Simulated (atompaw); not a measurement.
## silicon: PAW (atompaw) pseudisation with PBE, scalar-relativistic reference atom.

Input for atompaw 4.2.0.5:

```
Si 14
GGA-PBE scalarrelativistic loggrid 1500 logderivrange -3 5 201
3 3 0 0 0 0
3 0 1
3 1 3
0 0 0
c
c
v
c
v
2
2.00 1.50 1.60 1.60
y
4.25
n
y
0.25
n
y
0.1
y
0.75
n
custom rrkj vanderbiltortho sinc
bessel
1.60
2.00
1.80
2.00
2.00
2.00
PWSCFOUT
UPFDX 0.0125d0 UPFXMIN -7.d0 UPFZMESH 14.d0
END
```

Command:

```bash
atompaw < Si.input > Si.log
```

The program printed (summary file):

```
Completed calculations for Si (AE)

 Exchange-correlation type: GGA, Perdew-Burke-Ernzerhof

 Radial integration grid is logarithmic
 r0 =   5.6515946E-04 h =   7.9122324E-03   n =      1500 rmax =   8.0000000E+01

 Scalar relativistic calculation

 AEatom converged in  31 iterations
   nz     =  14.00
   delta  =       6.508476355246E-18

 All Electron Orbital energies:
  n  l      occupancy      energy
  1  0      2.0000000E+00 -1.3138945E+02
  2  0      2.0000000E+00 -1.0374741E+01
  3  0      1.0000000E+00 -8.4976857E-01
  2  1      6.0000000E+00 -7.1443239E+00
  3  1      3.0000000E+00 -3.4314253E-01

 Total energy
   Total                    :     -579.17283661206557

 ---
 Completed calculations for Si (SC)

 Exchange-correlation type: GGA, Perdew-Burke-Ernzerhof

 Radial integration grid is logarithmic
 r0 =   5.6515946E-04 h =   7.9122324E-03   n =      1500 rmax =   8.0000000E+01

 Scalar relativistic calculation

 SCatom converged in   1 iterations
   nz     =  14.00
   delta  =       6.432721858184E-18

 Valence Electron Orbital energies:
  n  l      occupancy      energy
   3  0      1.0000000E+00 -8.4976857E-01
   3  1      3.0000000E+00 -3.4314253E-01

 Total energy
   Total                    :     -579.17283661233671
   Valence                  :      -45.83583393174212

 PAW parameters:
       lmax =            2
         rc =    2.0030104888169538
        irc =         1034
   rc_shape =    1.5063928304778031
    rc_vloc =    1.6048636657411239
    rc_core =    1.6048636657411239
   Vloc: truncated form - Vps(r)=A.sin(qr)/r for r<rc
   Projector type: RRKJ pseudization + Vanderbilt ortho.
   Sinc^2 compensation charge shape zeroed at   1.5064E+00

 Number of basis functions     6
 No.   n  nodes  l      Energy         Cp coeff         Occ
  1    3    2    0   -0.8497686E+00  0.1463207E+02  0.1000000E+01
  2  999    3    0    0.4250000E+01  0.1160048E+01  0.0000000E+00
  3    3    1    1   -0.3431425E+00 -0.3493884E+03  0.3000000E+01
  4  999    2    1    0.2500000E+00 -0.7825682E+02  0.0000000E+00
  5  999    0    2    0.1000000E+00  0.6027934E+03  0.0000000E+00
  6  999    1    2    0.7500000E+00  0.3452660E+03  0.0000000E+00

 Eigenvalues of overlap operator (in the basis of projectors):
    1        4.67444044E-01
    2        5.46795938E-01
    3        8.79945455E-01
    4        1.84154869E+01
    5        3.87219471E+02
    6        1.46858579E+03

 Orbital leakage outside PAW augmentation regions
   orb  is_core?  %out_of_sphere
   1 0    T           0.00
   2 0    T           0.02
   3 0    F          51.00
   2 1    T           0.05
   3 1    F          70.13

 Summary of PAW energies
   Total valence energy     :    -45.83708414735030
   Smooth energy            :     11.78923088100217
   One center               :    -57.62631502835247
   Smooth kinetic           :      3.01146572896694
   Vloc energy              :      0.56798216771898
   Smooth exch-corr         :     -2.34821183472412
   One-center xc            :    -38.85314511444405
```

The run took about 1.3 s on one core of a shared server CPU.
